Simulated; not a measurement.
Ds, 110 electrons, occupied as [Rn] 5f14 6d7 7s1 6f2 (a chosen configuration; the ground configuration is not known). Method: non-relativistic Kohn-Sham, exchange-only r2SCAN, spin-polarised, spherical densities, point nucleus; open shells are filled with parallel spins first (spin-orbit coupling, left out, can overturn this in heavy ions); meta-GGA in the generalised Kohn-Sham scheme; relativity is left out, which matters for an element this heavy; computed with a radial shooting solver on a logarithmic mesh with Libxc functionals.

Normalised radial functions P(r) = r R(r), r in bohr:

```
   r/bohr * 6p up, o 6d up, + 6f up (the largest magnitude, 0.892, reaches the edge; | marks zero, & curves that meet)
 0.002306                             &
 0.003973                             &*
 0.006791                             &*
   0.0117                             &  *
     0.02                             +o    *
  0.03445                             +  o  *
  0.05888                           * +     o
   0.1014                    *        +   o
   0.1734                      o      |+     *
   0.2987                           o +   *
   0.5106            *               +|            o
   0.8797                   o         +                   *
    1.503  o                          | +                        *
     2.59                o            |  +  *
    4.427                           o *     +
    7.628                             &        +
    13.04                             &       +
    22.46                             &  +
    38.39                             &
```

6p up: eigenvalue -61.450 eV, 4 radial nodes at r = 0.0540, 0.146, 0.321, 0.687 bohr, <r> = 1.33 bohr, 90 % of the charge inside 1.89 bohr. 6d up: eigenvalue -22.871 eV, 3 radial nodes at r = 0.126, 0.316, 0.742 bohr, <r> = 1.70 bohr, 90 % of the charge inside 2.52 bohr. 6f up: eigenvalue -0.315 eV, 2 radial nodes at r = 0.300, 0.932 bohr, <r> = 10.9 bohr, 90 % of the charge inside 17.4 bohr.

The calculation behind this took 0.24 s of wall time on one thread (processor not recorded).
